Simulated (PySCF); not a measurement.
PySCF input for CH2N, SMILES [N]=C, multiplicity 2, CAM-B3LYP/def2-TZVPD. Geometry optimised at B3LYP-D3(BJ)/def2-TZVPD. The isomer is the one that the SMILES or the coordinates give; other isomers of the formula were not compared.

```python
import numpy as np
from pyscf import gto, scf, dft, lo
from pyscf.data import radii
from pyscf.prop.polarizability import uks as pol

mol = gto.M(
    atom='''
    C     0.00000000    0.00000000    0.50091984
    N    -0.00000000    0.00000000   -0.73662350
    H    -0.00000000   -0.93600603    1.07542276
    H    -0.00000000    0.93600603    1.07542276
    ''',
    basis='def2-TZVPD',
    charge=0,
    spin=1,
    max_memory=1600,
    verbose=4,
)
mf = dft.UKS(mol, xc='cam-b3lyp').density_fit(auxbasis='def2-universal-jkfit')
mf.grids.level = 3
mf.conv_tol = 1e-10
mf.max_cycle = 100
mf.kernel()
fine, coarse = mf.grids, dft.Grids(mol).set(level=1).build(with_non0tab=True)
for _ in range(3):  # follow internal instabilities
    mf.grids = coarse
    mo, _, stable, _ = mf.stability(return_status=True, nroots=4)
    mf.grids = fine
    if stable:
        break
    mf.kernel(mf.make_rdm1(mo, mf.mo_occ))
mf.analyze()

dm = mf.make_rdm1()
dma, dmb = (dm[0], dm[1]) if dm.ndim == 3 else (dm / 2, dm / 2)
S, Zs, sl = mol.intor('int1e_ovlp'), mol.atom_charges(), mol.aoslice_by_atom()[:, 2:]
def atom_sum(d, blocks=sl):
    return np.array([d[p0:p1].sum() for p0, p1 in blocks])
pop = {'Mulliken': (atom_sum(np.diag(dma @ S)), atom_sum(np.diag(dmb @ S)))}
for name, c in (('lowdin', lo.orth_ao(mol, 'lowdin', pre_orth_ao=None)), ('meta_lowdin', lo.orth_ao(mol, 'meta_lowdin'))):
    c = S @ c
    pop[name] = (atom_sum(np.diag(c.T @ dma @ c)), atom_sum(np.diag(c.T @ dmb @ c)))

for name, (a, b) in pop.items():
    print(name, 'charges', (Zs - a - b).round(4), 'spin', (a - b).round(4))
PS, RS = (dma + dmb) @ S, (dma - dmb) @ S
mayer = np.array([[(PS[a:b, c:d] * PS[c:d, a:b].T + RS[a:b, c:d] * RS[c:d, a:b].T).sum() for c, d in sl] for a, b in sl])
c = S @ lo.orth_ao(mol, 'lowdin', pre_orth_ao=None)
wa, wb = c.T @ dma @ c, c.T @ dmb @ c
wiberg = np.array([[2 * (wa[a:b, e:f]**2 + wb[a:b, e:f]**2).sum() for e, f in sl] for a, b in sl])
for i in range(mol.natm):
    for j in range(i):
        if max(mayer[i, j], wiberg[i, j]) > 0.1:
            print(f'bond order {mol.atom_symbol(j)}{j + 1}-{mol.atom_symbol(i)}{i + 1}: Mayer {mayer[i, j]:.3f}, Wiberg (Lowdin) {wiberg[i, j]:.3f}')
# multipoles about the centre of nuclear charge
Zn = np.array([gto.charge(mol.atom_pure_symbol(i)) for i in range(mol.natm)])
O = Zn @ mol.atom_coords() / Zn.sum()
R = mol.atom_coords() - O
with mol.with_common_orig(O):
    r, rr = mol.intor('int1e_r'), mol.intor('int1e_rr').reshape(3, 3, mol.nao, mol.nao)
dip = (Zs @ R - np.einsum('xij,ij->x', r, dma + dmb)) * 2.541746473
q2 = np.einsum('a,ax,ay->xy', Zs, R, R) - np.einsum('xyij,ij->xy', rr, dma + dmb)
quad = (1.5 * q2 - 0.5 * np.trace(q2) * np.eye(3)) * 1.3450342
print('dipole / D', dip.round(4), 'traceless quadrupole (Buckingham) / D A', quad.round(4))
# charges fitted to the electrostatic potential on shells of 1.4 to 2.0 van der Waals radii
rv = radii.VDW[Zn]
leb = dft.LebedevGrid.MakeAngularGrid(50)[:, :3]
pts = np.vstack([p for s in (1.4, 1.6, 1.8, 2.0) for i in range(mol.natm) for p in [mol.atom_coord(i) + s * rv[i] * leb]
                 for p in [p[(np.linalg.norm(p[:, None] - mol.atom_coords(), axis=2) >= s * rv - 1e-6).all(1)]]])
A = 1 / np.linalg.norm(pts[:, None] - mol.atom_coords(), axis=2)
V = A @ Zs - np.hstack([np.einsum('gij,ij->g', mol.intor('int1e_grids', grids=p), dma + dmb) for p in np.array_split(pts, 40)])
n = mol.natm
esp = np.linalg.solve(np.block([[A.T @ A, np.ones((n, 1))], [np.ones((1, n)), np.zeros((1, 1))]]), np.r_[A.T @ V, mol.charge])[:n]
print('ESP charges', esp.round(4))
p = pol.Polarizability(mf)
p.max_cycle_cphf = 60
try:
    alpha = p.polarizability()
except RuntimeError as err:
    print('polarisability failed:', err)
```

Log of the run:

```
[...]
MO #45  energy= 1.19962849954937   | 1.20770784048647   occ= 0 | 0
MO #46  energy= 1.38776604337227   | 1.42738493910138   occ= 0 | 0
MO #47  energy= 1.42224396756814   | 1.45655548383944   occ= 0 | 0
MO #48  energy= 1.51504586830678   | 1.52933078910161   occ= 0 | 0
MO #49  energy= 1.52778835573117   | 1.5469409470545    occ= 0 | 0
MO #50  energy= 1.61761803140745   | 1.61853507817782   occ= 0 | 0
MO #51  energy= 1.65811681072604   | 1.66262843885344   occ= 0 | 0
MO #52  energy= 1.78285208089448   | 1.78265467016895   occ= 0 | 0
MO #53  energy= 1.78849073923638   | 1.79360847698119   occ= 0 | 0
MO #54  energy= 1.91286922348025   | 1.9212545458419    occ= 0 | 0
MO #55  energy= 1.98125026650229   | 1.99044125540318   occ= 0 | 0
MO #56  energy= 2.01727065226343   | 2.03319319256485   occ= 0 | 0
MO #57  energy= 2.09277897386631   | 2.12063402865538   occ= 0 | 0
MO #58  energy= 2.22515024240988   | 2.23873210886561   occ= 0 | 0
MO #59  energy= 2.40583208469176   | 2.42563280472757   occ= 0 | 0
MO #60  energy= 2.40588147255141   | 2.44713731578847   occ= 0 | 0
MO #61  energy= 2.44185058618483   | 2.46529992573843   occ= 0 | 0
MO #62  energy= 2.48512173844792   | 2.50466656842877   occ= 0 | 0
MO #63  energy= 2.55212840426018   | 2.56534176670724   occ= 0 | 0
MO #64  energy= 2.7114302777433    | 2.71879122779571   occ= 0 | 0
MO #65  energy= 2.81151630196436   | 2.84900966930872   occ= 0 | 0
MO #66  energy= 2.98727034367262   | 2.99322552051523   occ= 0 | 0
MO #67  energy= 3.07515798703011   | 3.06996496796382   occ= 0 | 0
MO #68  energy= 3.07995285113142   | 3.07807496470827   occ= 0 | 0
MO #69  energy= 3.11650987505753   | 3.11623033319985   occ= 0 | 0
MO #70  energy= 3.18681871746804   | 3.19160081059504   occ= 0 | 0
MO #71  energy= 3.26596581206758   | 3.27328135312964   occ= 0 | 0
MO #72  energy= 3.31282895302533   | 3.32581369661789   occ= 0 | 0
MO #73  energy= 3.37760615137186   | 3.37578938254228   occ= 0 | 0
MO #74  energy= 3.49091546186551   | 3.51147104077443   occ= 0 | 0
MO #75  energy= 3.66273725133455   | 3.67079784865959   occ= 0 | 0
MO #76  energy= 3.86737434446342   | 3.87240280053898   occ= 0 | 0
MO #77  energy= 3.9136555487117    | 3.95802671838326   occ= 0 | 0
MO #78  energy= 4.00447802182569   | 4.06238069247789   occ= 0 | 0
MO #79  energy= 4.22038288861778   | 4.25171214101686   occ= 0 | 0
MO #80  energy= 4.24876039451647   | 4.26993849536826   occ= 0 | 0
MO #81  energy= 4.46467072273347   | 4.5018622102302    occ= 0 | 0
MO #82  energy= 4.7353136928372    | 4.81268826964963   occ= 0 | 0
MO #83  energy= 4.7756381524842    | 4.83890283190789   occ= 0 | 0
MO #84  energy= 4.87534095211774   | 4.89193060853236   occ= 0 | 0
MO #85  energy= 4.8855788198488    | 4.91933263898243   occ= 0 | 0
MO #86  energy= 5.07839901169657   | 5.14156128613449   occ= 0 | 0
MO #87  energy= 5.36972707676223   | 5.37696262189088   occ= 0 | 0
MO #88  energy= 5.39511658619448   | 5.43277190047089   occ= 0 | 0
MO #89  energy= 5.42283227926387   | 5.45014547472431   occ= 0 | 0
MO #90  energy= 5.63350673440308   | 5.64753698463597   occ= 0 | 0
MO #91  energy= 22.602453950585    | 22.5997853395974   occ= 0 | 0
MO #92  energy= 32.0816067532279   | 32.1035931815417   occ= 0 | 0

To work with the spin densities directly, `use mulliken_meta_spin()` only printing them here.

 ** Mulliken spin pop alpha/beta on meta-lowdin orthogonal AOs **
 ** Mulliken Spin Density (per AO)  **
spin_pop of  0 C 1s        0.00000
spin_pop of  0 C 2s       -0.01989
spin_pop of  0 C 3s       -0.00006
spin_pop of  0 C 4s       -0.00010
spin_pop of  0 C 5s       -0.00006
spin_pop of  0 C 6s       -0.00001
spin_pop of  0 C 2px      -0.08392
spin_pop of  0 C 2py      -0.03877
spin_pop of  0 C 2pz      -0.02122
spin_pop of  0 C 3px      -0.00012
spin_pop of  0 C 3py       0.00125
spin_pop of  0 C 3pz      -0.00022
spin_pop of  0 C 4px      -0.00002
spin_pop of  0 C 4py       0.00004
spin_pop of  0 C 4pz      -0.00004
spin_pop of  0 C 3dxy     -0.00000
spin_pop of  0 C 3dyz      0.00285
spin_pop of  0 C 3dz^2    -0.00003
spin_pop of  0 C 3dxz      0.00011
spin_pop of  0 C 3dx2-y2    0.00008
spin_pop of  0 C 4dxy     -0.00000
spin_pop of  0 C 4dyz      0.00003
spin_pop of  0 C 4dz^2    -0.00001
spin_pop of  0 C 4dxz     -0.00000
spin_pop of  0 C 4dx2-y2    0.00000
spin_pop of  0 C 5dxy     -0.00000
spin_pop of  0 C 5dyz      0.00099
spin_pop of  0 C 5dz^2    -0.00016
spin_pop of  0 C 5dxz     -0.00000
spin_pop of  0 C 5dx2-y2    0.00001
spin_pop of  0 C 4f-3      0.00004
spin_pop of  0 C 4f-2     -0.00000
spin_pop of  0 C 4f-1      0.00008
spin_pop of  0 C 4f+0      0.00001
spin_pop of  0 C 4f+1      0.00001
spin_pop of  0 C 4f+2      0.00008
spin_pop of  0 C 4f+3      0.00000
spin_pop of  1 N 1s       -0.00001
spin_pop of  1 N 2s        0.01913
spin_pop of  1 N 3s       -0.00131
spin_pop of  1 N 4s       -0.00011
spin_pop of  1 N 5s        0.00001
spin_pop of  1 N 6s        0.00000
spin_pop of  1 N 2px       0.08401
spin_pop of  1 N 2py       0.85988
spin_pop of  1 N 2pz       0.00447
spin_pop of  1 N 3px      -0.00004
spin_pop of  1 N 3py       0.00329
spin_pop of  1 N 3pz      -0.00044
spin_pop of  1 N 4px      -0.00004
spin_pop of  1 N 4py       0.00013
spin_pop of  1 N 4pz      -0.00004
spin_pop of  1 N 3dxy     -0.00000
spin_pop of  1 N 3dyz      0.00077
spin_pop of  1 N 3dz^2     0.00024
spin_pop of  1 N 3dxz      0.00014
spin_pop of  1 N 3dx2-y2   -0.00001
spin_pop of  1 N 4dxy     -0.00000
spin_pop of  1 N 4dyz      0.00002
spin_pop of  1 N 4dz^2     0.00008
spin_pop of  1 N 4dxz     -0.00000
spin_pop of  1 N 4dx2-y2   -0.00001
spin_pop of  1 N 5dxy      0.00000
spin_pop of  1 N 5dyz      0.00025
spin_pop of  1 N 5dz^2     0.00000
spin_pop of  1 N 5dxz      0.00002
spin_pop of  1 N 5dx2-y2   -0.00000
spin_pop of  1 N 4f-3      0.00001
spin_pop of  1 N 4f-2     -0.00000
spin_pop of  1 N 4f-1      0.00001
spin_pop of  1 N 4f+0     -0.00013
spin_pop of  1 N 4f+1     -0.00002
spin_pop of  1 N 4f+2     -0.00000
spin_pop of  1 N 4f+3      0.00000
spin_pop of  2 H 1s        0.09351
spin_pop of  2 H 2s        0.00034
spin_pop of  2 H 3s        0.00005
spin_pop of  2 H 2px      -0.00005
spin_pop of  2 H 2py       0.00027
spin_pop of  2 H 2pz       0.00000
spin_pop of  2 H 3px      -0.00002
spin_pop of  2 H 3py       0.00009
spin_pop of  2 H 3pz       0.00017
spin_pop of  3 H 1s        0.09351
spin_pop of  3 H 2s        0.00034
spin_pop of  3 H 3s        0.00005
spin_pop of  3 H 2px      -0.00005
spin_pop of  3 H 2py       0.00027
spin_pop of  3 H 2pz       0.00000
spin_pop of  3 H 3px      -0.00002
spin_pop of  3 H 3py       0.00009
spin_pop of  3 H 3pz       0.00017
 ** Mulliken Spin Density (per atom)  **
spin density of  0 C =     -0.15904
spin density of  1 N =      0.97030
spin density of  2 H =      0.09437
spin density of  3 H =      0.09437
 ** Mulliken pop alpha/beta on meta-lowdin orthogonal AOs **
 ** Mulliken pop       alpha | beta **
pop of  0 C 1s        0.99994 | 0.99994
pop of  0 C 2s        0.49141 | 0.51130
pop of  0 C 3s        0.00378 | 0.00384
pop of  0 C 4s        0.00036 | 0.00047
pop of  0 C 5s        0.00004 | 0.00010
pop of  0 C 6s        0.00003 | 0.00004
pop of  0 C 2px       0.42756 | 0.51148
pop of  0 C 2py       0.54110 | 0.57987
pop of  0 C 2pz       0.48718 | 0.50839
pop of  0 C 3px       0.00005 | 0.00017
pop of  0 C 3py       0.00287 | 0.00163
pop of  0 C 3pz       0.00601 | 0.00623
pop of  0 C 4px       0.00008 | 0.00010
pop of  0 C 4py       0.00014 | 0.00010
pop of  0 C 4pz       0.00045 | 0.00049
pop of  0 C 3dxy     -0.00000 | -0.00000
pop of  0 C 3dyz      0.00313 | 0.00028
pop of  0 C 3dz^2     0.00146 | 0.00149
pop of  0 C 3dxz      0.00120 | 0.00109
pop of  0 C 3dx2-y2    0.00098 | 0.00091
pop of  0 C 4dxy     -0.00000 | -0.00000
pop of  0 C 4dyz      0.00006 | 0.00002
pop of  0 C 4dz^2     0.00013 | 0.00013
pop of  0 C 4dxz      0.00002 | 0.00002
pop of  0 C 4dx2-y2    0.00006 | 0.00005
pop of  0 C 5dxy     -0.00000 | -0.00000
pop of  0 C 5dyz      0.00099 | 0.00000
pop of  0 C 5dz^2     0.00014 | 0.00030
pop of  0 C 5dxz      0.00000 | 0.00000
pop of  0 C 5dx2-y2    0.00009 | 0.00009
pop of  0 C 4f-3      0.00022 | 0.00018
pop of  0 C 4f-2     -0.00000 | 0.00000
pop of  0 C 4f-1      0.00026 | 0.00018
pop of  0 C 4f+0      0.00078 | 0.00077
pop of  0 C 4f+1      0.00013 | 0.00012
pop of  0 C 4f+2      0.00042 | 0.00034
pop of  0 C 4f+3      0.00006 | 0.00006
pop of  1 N 1s        0.99995 | 0.99996
pop of  1 N 2s        0.82357 | 0.80444
pop of  1 N 3s        0.00700 | 0.00830
pop of  1 N 4s        0.00021 | 0.00032
pop of  1 N 5s        0.00014 | 0.00013
pop of  1 N 6s        0.00007 | 0.00006
pop of  1 N 2px       0.56889 | 0.48488
pop of  1 N 2py       0.93455 | 0.07467
pop of  1 N 2pz       0.72045 | 0.71598
pop of  1 N 3px       0.00006 | 0.00010
pop of  1 N 3py       0.00440 | 0.00111
pop of  1 N 3pz       0.00053 | 0.00098
pop of  1 N 4px       0.00006 | 0.00010
pop of  1 N 4py       0.00013 | 0.00000
pop of  1 N 4pz       0.00047 | 0.00051
pop of  1 N 3dxy     -0.00000 | -0.00000
pop of  1 N 3dyz      0.00087 | 0.00010
pop of  1 N 3dz^2     0.00510 | 0.00486
pop of  1 N 3dxz      0.00165 | 0.00151
pop of  1 N 3dx2-y2    0.00014 | 0.00015
pop of  1 N 4dxy     -0.00000 | -0.00000
pop of  1 N 4dyz      0.00011 | 0.00009
pop of  1 N 4dz^2     0.00040 | 0.00032
pop of  1 N 4dxz      0.00000 | 0.00000
pop of  1 N 4dx2-y2    0.00000 | 0.00001
pop of  1 N 5dxy     -0.00000 | -0.00000
pop of  1 N 5dyz      0.00028 | 0.00003
pop of  1 N 5dz^2     0.00005 | 0.00005
pop of  1 N 5dxz      0.00003 | 0.00002
pop of  1 N 5dx2-y2    0.00000 | 0.00001
pop of  1 N 4f-3      0.00001 | 0.00000
pop of  1 N 4f-2     -0.00000 | -0.00000
pop of  1 N 4f-1      0.00002 | 0.00000
pop of  1 N 4f+0      0.00036 | 0.00049
pop of  1 N 4f+1      0.00003 | 0.00005
pop of  1 N 4f+2      0.00001 | 0.00001
pop of  1 N 4f+3      0.00001 | 0.00001
pop of  2 H 1s        0.47206 | 0.37855
pop of  2 H 2s        0.00313 | 0.00279
pop of  2 H 3s        0.00149 | 0.00144
pop of  2 H 2px       0.00007 | 0.00011
pop of  2 H 2py       0.00063 | 0.00037
pop of  2 H 2pz       0.00069 | 0.00069
pop of  2 H 3px       0.00001 | 0.00004
pop of  2 H 3py       0.00030 | 0.00021
pop of  2 H 3pz       0.00126 | 0.00109
pop of  3 H 1s        0.47206 | 0.37855
pop of  3 H 2s        0.00313 | 0.00279
pop of  3 H 3s        0.00149 | 0.00144
pop of  3 H 2px       0.00007 | 0.00011
pop of  3 H 2py       0.00063 | 0.00037
pop of  3 H 2pz       0.00069 | 0.00069
pop of  3 H 3px       0.00001 | 0.00004
pop of  3 H 3py       0.00030 | 0.00021
pop of  3 H 3pz       0.00126 | 0.00109
In total             8.00000 | 7.00000
 [note: PySCF takes these on meta-Lowdin orbitals]
 ** Mulliken atomic charges   ( Nelec_alpha | Nelec_beta ) **
charge of  0C =     -0.10132  (     2.97114      3.13018 )
charge of  1N =     -0.16880  (     4.06955      3.09925 )
charge of  2H =      0.13506  (     0.47966      0.38529 )
charge of  3H =      0.13506  (     0.47966      0.38529 )
Dipole moment(X, Y, Z, Debye):  0.00000,  0.00000,  2.55287
Mulliken charges [-0.276  -0.2532  0.2646  0.2646] spin [-0.1132  0.9416  0.0858  0.0858]
lowdin charges [-0.2073  0.0798  0.0638  0.0638] spin [0.1272 0.7792 0.0468 0.0468]
meta_lowdin charges [-0.1013 -0.1688  0.1351  0.1351] spin [-0.159   0.9703  0.0944  0.0944]
bond order C1-N2: Mayer 1.826, Wiberg (Lowdin) 2.985
bond order C1-H3: Mayer 0.877, Wiberg (Lowdin) 0.897
bond order N2-H3: Mayer 0.038, Wiberg (Lowdin) 0.290
bond order C1-H4: Mayer 0.877, Wiberg (Lowdin) 0.897
bond order N2-H4: Mayer 0.038, Wiberg (Lowdin) 0.290
bond order H3-H4: Mayer 0.010, Wiberg (Lowdin) 0.128
dipole / D [0.     0.     2.5529] traceless quadrupole (Buckingham) / D A [[-0.8724  0.     -0.    ]
 [ 0.      1.8415 -0.    ]
 [-0.     -0.     -0.9691]]
ESP charges [ 0.0551 -0.3129  0.1289  0.1289]
Isotropic polarizability 20.1645051888
Polarizability anisotropy 8.93609315369
```

Self-consistency was reached.

Cost: roughly 25 core-seconds.
